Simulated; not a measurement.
Saddle point of C₃H₁₁Al, closed shell (C₂H₇Al ([CH3][AlH][CH3]) + CH₄ → C₃H₉Al ([CH3][Al]([CH3])[CH3]) + H₂; bonds formed: Al1–C6, H2–H5; bonds broken: Al1–H2, H5–C6), PBE0-D4/def2-TZVP structure:

```tsv
atom	x (Å)	y (Å)	z (Å)
Al1	0.2076	-0.1973	-0.2647
H2	1.4658	0.8996	-0.8050
C3	0.9939	-1.5701	0.8754
C4	-1.1306	-0.3876	-1.6703
H5	0.8349	1.3321	-0.0779
C6	-0.2453	1.5346	0.9171
H7	1.4503	-2.3741	0.2907
H8	0.2341	-2.0303	1.5155
H9	1.7672	-1.1573	1.5292
H10	-0.8235	-1.1106	-2.4315
H11	-2.0827	-0.7389	-1.2594
H12	-1.3224	0.5629	-2.1758
H13	-0.6714	2.4252	0.4511
H14	-1.0849	0.9837	1.3641
H15	0.4071	1.8280	1.7417
```

Energies are electronic, without zero-point energy. Barriers and step energies count from the start structure reached by relaxing down the imaginary mode; all methods use the PBE0-D4 structures, on which another method's saddle can fall below an end. Program: an electronic-structure code. Basis: def2-TZVPP, with def2-QZVPP for the basis limit. Cores are frozen in the correlated methods. B3LYP uses VWN-RPA correlation. Extrapolation: Hartree–Fock as exp(−7.88 √X), correlation as X^−2.97.

```csv
method,barrier (kcal/mol),step energy (kcal/mol)
SPW92,?,6.32
PBE-D4,27.13,6.27
BLYP-D4,31.28,6.88
r2SCAN-D4,28.55,6.48
B97M-V,32.96,10.39
PBE0-D4,30.22,7.01
B3LYP-D4,33.43,7.51
r2SCAN0-D4,?,7.01
BHLYP-D4,37.61,8.61
CAM-B3LYP-D4,?,7.94
wB97X-V,34.94,7.60
wB97M-V,34.42,6.91
B2PLYP,34.70,7.37
PBE-QIDH,33.15,7.07
RPA on PBE,35.64,7.67
HF,48.39,11.32
MP2,34.25,6.16
CCSD,37.39,7.91
CCSD(T),35.40,7.24
```

(1) Fill in the withheld barriers. (To be estimated.)

No T1 diagnostic of these runs exceeds 0.010. The start structure is not quite a true minimum (one mode of 42i cm⁻¹).

## Answers

(1) The calculation gives: r2SCAN0-D4 31.23; SPW92 21.30; CAM-B3LYP-D4 34.58 kcal/mol. Each is the energy of the saddle less that of the start structure, by the same method.

For comparison, the barrier by CCSD(T) at an estimated basis limit (MP2 extrapolated from triple and quadruple zeta, plus CCSD(T) − MP2 in triple zeta) is 34.56 kcal/mol.

Labels in which every atom is bracketed show which atoms are joined, not bond orders.

For scale, one of the runs: CCSD(T)/def2-TZVPP, 289 basis functions, launched by `dft run in.yaml --threads 8 --pin off --events-out ev --progress --plain --max-ram 19148MiB`. Time: 46 s of wall clock on 8 CPU threads of an Intel Xeon Platinum 8375C; the host was shared. Peak host memory: 8.8 GiB.
